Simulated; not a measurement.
The numbers below are computed, except where a source is named.
Correlation energies from several functionals, in hartree. Species: Li [He] 2s1; Mc [Rn] 5f14 6d10 7s2 7p3; Si7+ [He] 2s2 2p3; Co17+ [Ne]. Level of theory: non-relativistic Kohn-Sham, exchange-only PBE, spin-polarised, spherical densities, point nucleus (a radial shooting solver on a logarithmic mesh with Libxc functionals). Every spin shell is full or empty, so the densities are truly spherical. Functionals are evaluated on that one density, not self-consistently.

\begin{tabular}{lrrrr}
functional & Li & Mc & Si7+ & Co17+ \\ \hline
PW92 & -0.15050 & -12.514 & -0.58241 & -1.1043 \\
Wigner & -0.10418 & -6.1763 & -0.28864 & -0.55141 \\
LYP & -0.053788 & -6.3883 & -0.24861 & -0.47211 \\
P86 & -0.051923 & -8.5126 & -0.25298 & -0.58090 \\
PW91 & -0.056729 & -8.1330 & -0.24472 & -0.50013 \\
TPSS & -0.048895 & -7.6067 & -0.21585 & -0.43195 \\
revTPSS & -0.051941 & -7.6595 & -0.22186 & -0.43859 \\
B95 & -0.053798 & -9.5368 & -0.27038 & -0.59974 \\
\end{tabular}

Time and hardware: 4 timed runs behind this needed 0.08 to 0.39 s of wall time each, on one thread (processor not recorded).
